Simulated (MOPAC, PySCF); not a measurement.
Complex: NH3 (SMILES N) (first 4 atoms) with CHF3 (SMILES FC(F)F); geometry from B3LYP-D3(BJ)/def2-TZVP, rigid monomers moved along the line of their centres of mass till N1···H9 is 2.04 Å.
(charge 0, multiplicity 1):
```xyz
9

N     -0.073    -0.100     0.029
H      0.720    -0.606    -0.349
H     -0.911    -0.581    -0.278
H     -0.078     0.817    -0.403
F      1.276     0.466     3.565
C      0.053     0.088     3.149
F     -0.836     0.985     3.613
F     -0.226    -1.102     3.713
H      0.012     0.025     2.060
```

Monomers are frozen at their geometry in the pair; levels with a basis set take the counterpoise correction. Rows marked so take none.

Rows in 3-21G, 6-31G* carry no dispersion term and start afresh at each structure (6-31G* with six Cartesian d functions). MP2/6-31G* freezes PySCF's default core. The state that PM3 reach isn't checked.

Run with MOPAC for PM3 (differences of heats of formation); PySCF for 3-21G rows, 6-31G* rows. Each number belongs to the level named beside it.

Task: What interaction energy does HF/3-21G (no counterpoise) give?

Result: -9.1 kcal/mol

Task: What interaction energy does MP2/6-31G* (no counterpoise) give?

Result: -4.9 kcal/mol

Task: What interaction energy does PM3 give?

Result: -3.0 kcal/mol
